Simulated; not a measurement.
Two isomers of C2H4ClNSi: A = `NC1=C[SiH]1Cl`, B = `C=C=N[SiH2]Cl`.

Computed with an electronic-structure code on PBE0-D4/def2-TZVP structures; ΔE is electronic, products minus reactants. CCSD(T)/CBS adds triple-zeta CCSD(T) − MP2 to the extrapolated MP2 energy (def2 sets, frozen cores). Functionals use def2-TZVPP. B3LYP here is the variant with VWN-RPA as its local correlation; programs differ in this. Each species was taken in one conformer, which may not be the lowest.

A:

```xyz
9

N     1.555    0.120    0.718
C     0.387   -0.032    0.077
C    -0.279   -1.018   -0.580
Si   -1.210    0.485   -0.562
Cl   -2.825    0.814    0.674
H     1.740    0.965    1.225
H     2.122   -0.681    0.942
H    -0.093   -2.062   -0.796
H    -1.398    1.409   -1.698
```

B:

```xyz
9

C    -0.812   -0.450   -1.992
C    -0.092    0.034   -1.015
N     0.603    0.509   -0.149
Si    0.705    0.408    1.566
Cl   -0.712   -0.832    2.379
H    -1.702    0.070   -2.318
H    -0.524   -1.376   -2.470
H     0.494    1.767    2.101
H     2.038   -0.129    1.898
```

Which isomer does CCSD(T)/CBS put lower? Give the gap. (Best estimate.)

The calculation gave: B, by 19.4 kcal/mol.

Give E(B) − E(A) in kcal/mol with PBE-D4, CCSD(T)/def2-TZVPP, B2PLYP, HF/def2-TZVPP, B3LYP, MP2/def2-TZVPP, r2SCAN-D4. (An estimate is asked.)

The program gave: PBE-D4 -17.0, CCSD(T)/def2-TZVPP -20.7, B2PLYP -22.7, HF/def2-TZVPP -27.9, B3LYP -23.7, MP2/def2-TZVPP -19.3, r2SCAN-D4 -19.5. None reverses the order clearly.

Largest T1 diagnostic: 0.013.

From PBE to PBE0 (25 % exact exchange), in def2-TZVPP and without D4, E(B) − E(A) moves by +1.2 kcal/mol. In def2-TZVPP, CCSD(T) changes the Hartree–Fock value by +7.2 kcal/mol (the triples alone add +0.4 kcal/mol) and MP2 changes it by +8.7 kcal/mol.

Wall-clock times of runs on species here (9 atoms): PBE-D4/def2-TZVPP single point (2 runs), 1.6 to 2.2 s each; PBE0-D4/def2-TZVPP single point (2 runs), 2.1 to 2.7 s each; r2SCAN-D4/def2-TZVPP single point (2 runs), 2.7 to 3.6 s each; PBE0-D4/def2-TZVP relaxation (2 runs), 24 to 26 s each; CCSD(T)/def2-TZVPP single point (2 runs), 47 to 66 s each. They ran on 4 threads of Intel Xeon Platinum 8488C. The hosts were shared, so the times are rough. The program was a development build.
